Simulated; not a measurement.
No, configuration [Hg] 5f14 6p5.75 7s2 6d0.25 (fractional occupations, a model configuration). All-electron calculation, Dirac Kohn-Sham, BLYP, spin-unpolarised, spherical densities, finite nucleus; open shells are shared between the two j in proportion to 2j + 1; Fermi nuclear charge, rms radius 5.9 fm (estimated from 0.836 A^(1/3) + 0.57 fm). Program: a radial shooting solver on a logarithmic mesh with Libxc functionals.

Spin-orbit splittings of the eigenvalues, e(l+1/2) - e(l-1/2), with zeta = 2 splitting/(2l+1) and mean radii in bohr:

| shell | occ. | splitting (eV) | zeta (eV) | <r> j=l-1/2 | <r> j=l+1/2 |
|---|---|---|---|---|---|
| 2p | 6 | 6488 | 4325 | 0.03804 | 0.04973 |
| 3p | 6 | 1535 | 1023 | 0.1168 | 0.1377 |
| 3d | 10 | 290.1 | 116.0 | 0.1180 | 0.1240 |
| 4p | 6 | 420.3 | 280.2 | 0.2666 | 0.3060 |
| 4d | 10 | 73.70 | 29.48 | 0.2991 | 0.3103 |
| 4f | 14 | ? | ? | 0.2921 | 0.2974 |
| 5p | 6 | 110.8 | 73.86 | 0.5610 | 0.6438 |
| 5d | 10 | 16.25 | 6.498 | 0.7006 | 0.7288 |
| 5f | 14 | 2.341 | 0.6687 | 1.036 | 1.082 |
| 6p | 5.75 | 16.56 | 11.04 | 1.347 | 1.650 |
| 6d | 0.25 | 0.4058 | 0.1623 | 3.718 | 4.593 |

Estimate the 4f splitting.

Answer. 20.72 eV (zeta = 5.919 eV).

Timing: the run behind this needed 0.21 s of wall time on one thread (processor not recorded).
